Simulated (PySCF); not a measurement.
H₃BClF₂N, singlet, at a GFN2-xTB geometry; PySCF with MP2/def2-SVP.

PySCF was given this input:
```python
from pyscf import gto, scf, mp

mol = gto.M(
    atom='''
B     0.22600591    0.21040067    0.20681050
F     0.35233987    1.54360372    0.02260984
F     0.72285462   -0.20334995    1.39398515
Cl   -1.41188679   -0.46823370   -0.21518980
N     1.26048615   -0.47541875   -0.94587341
H     1.25023407   -1.48661111   -0.82833402
H     2.20069894   -0.10981192   -0.80199388
H     0.92095964   -0.22996029   -1.87373899
''',
    basis='def2-svp',
    verbose=4,
    max_memory=1800,
)

mf = scf.RHF(mol)
mf.kernel()

pt = mp.MP2(mf, frozen=9)
pt.kernel()
print('E(MP2) = %.10f' % pt.e_tot)
```

What the program printed (banner, timings and long lists left out):

```
PySCF version 2.14.0

[INPUT] verbose = 4
[INPUT] num. atoms = 8
[INPUT] num. electrons = 50
[INPUT] charge = 0
[INPUT] spin (= nelec alpha-beta = 2S) = 0
[INPUT] symmetry False subgroup None
[INPUT] Mole.unit = angstrom
[INPUT] Symbol           X                Y                Z      unit          X                Y                Z       unit  Magmom
[INPUT]  1 B      0.226005910000   0.210400670000   0.206810500000 AA    0.427089272433   0.397599642725   0.390815204684 Bohr   0.0
[INPUT]  2 F      0.352339870000   1.543603720000   0.022609840000 AA    0.665825857065   2.916988275660   0.042726405320 Bohr   0.0
[INPUT]  3 F      0.722854620000  -0.203349950000   1.393985150000 AA    1.365997259677  -0.384275712944   2.634250155211 Bohr   0.0
[INPUT]  4 Cl    -1.411886790000  -0.468233700000  -0.215189800000 AA   -2.668079351991  -0.884833455292  -0.406649786800 Bohr   0.0
[INPUT]  5 N      1.260486150000  -0.475418750000  -0.945873410000 AA    2.381973607307  -0.898411231983  -1.787441693408 Bohr   0.0
[INPUT]  6 H      1.250234070000  -1.486611110000  -0.828334020000 AA    2.362599983900  -2.809287851636  -1.565324437460 Bohr   0.0
[INPUT]  7 H      2.200698940000  -0.109811920000  -0.801993880000 AA    4.158718279221  -0.207514454013  -1.515548786777 Bohr   0.0
[INPUT]  8 H      0.920959640000  -0.229960290000  -1.873738990000 AA    1.740361491378  -0.434561967626  -3.540853520019 Bohr   0.0

nuclear repulsion = 234.697702612229
number of shells = 41
number of NR pGTOs = 153
number of NR cGTOs = 89
basis = def2-svp
ecp = {}

******** <class 'pyscf.scf.hf.RHF'> ********
method = RHF
initial guess = minao
damping factor = 0
level_shift factor = 0
DIIS = <class 'pyscf.scf.diis.CDIIS'>
diis_start_cycle = 1
diis_space = 8
diis_damp = 0
SCF conv_tol = 1e-09
SCF conv_tol_grad = None
SCF max_cycles = 50
direct_scf = True
direct_scf_tol = 1e-13
Set gradient conv threshold to 3.16228e-05
Initial guess from minao.
init E= -739.523775139763
  HOMO = -0.39776900360325  LUMO = 0.107979786170935  gap/eV = 13.76213
cycle= 1 E= -738.983425472384  delta_E= 0.54  |g|= 0.703  |ddm|= 2.61
  HOMO = -0.414486550561448  LUMO = 0.0905183599420969  gap/eV = 13.74188
cycle= 2 E= -739.069723708755  delta_E= -0.0863  |g|= 0.38  |ddm|= 0.796
  HOMO = -0.426363439575019  LUMO = 0.118094415348039  gap/eV = 14.81545
cycle= 3 E= -739.094042415426  delta_E= -0.0243  |g|= 0.0492  |ddm|= 0.256
  HOMO = -0.432761297609256  LUMO = 0.125297136997313  gap/eV = 15.18554
cycle= 4 E= -739.094826902045  delta_E= -0.000784  |g|= 0.0102  |ddm|= 0.0644
  HOMO = -0.430895421568256  LUMO = 0.125219022384485  gap/eV = 15.13264
cycle= 5 E= -739.094867435526  delta_E= -4.05e-05  |g|= 0.00308  |ddm|= 0.0152
  HOMO = -0.431354027092836  LUMO = 0.125249207075011  gap/eV = 15.14595
cycle= 6 E= -739.0948717832  delta_E= -4.35e-06  |g|= 0.000832  |ddm|= 0.0044
  HOMO = -0.431459606578114  LUMO = 0.125271894442806  gap/eV = 15.14944
cycle= 7 E= -739.094872209853  delta_E= -4.27e-07  |g|= 0.000203  |ddm|= 0.00173
  HOMO = -0.431448094490134  LUMO = 0.125299531529187  gap/eV = 15.14987
cycle= 8 E= -739.094872230363  delta_E= -2.05e-08  |g|= 6.1e-05  |ddm|= 0.000358
  HOMO = -0.431455598673859  LUMO = 0.125297265908722  gap/eV = 15.15002
cycle= 9 E= -739.094872231965  delta_E= -1.6e-09  |g|= 1.5e-05  |ddm|= 0.000104
  HOMO = -0.431458407545467  LUMO = 0.12529857077085  gap/eV = 15.15013
cycle= 10 E= -739.094872232063  delta_E= -9.83e-11  |g|= 3.39e-06  |ddm|= 2.75e-05
  HOMO = -0.431457566210899  LUMO = 0.125298473655334  gap/eV = 15.15010
Extra cycle  E= -739.09487223207  delta_E= -6.48e-12  |g|= 1.36e-06  |ddm|= 5.35e-06
converged SCF energy = -739.09487223207

******** <class 'pyscf.mp.mp2.RMP2'> ********
nocc = 16, nmo = 80
frozen orbitals 9
E(RMP2) = -739.866668386531  E_corr = -0.771796154461489
E(SCS-RMP2) = -739.842068905424  E_corr = -0.747196673354679
E_corr(same-spin) = -0.206490821537432
E_corr(oppo-spin) = -0.565305332924057
E(MP2) = -739.8666683865
```
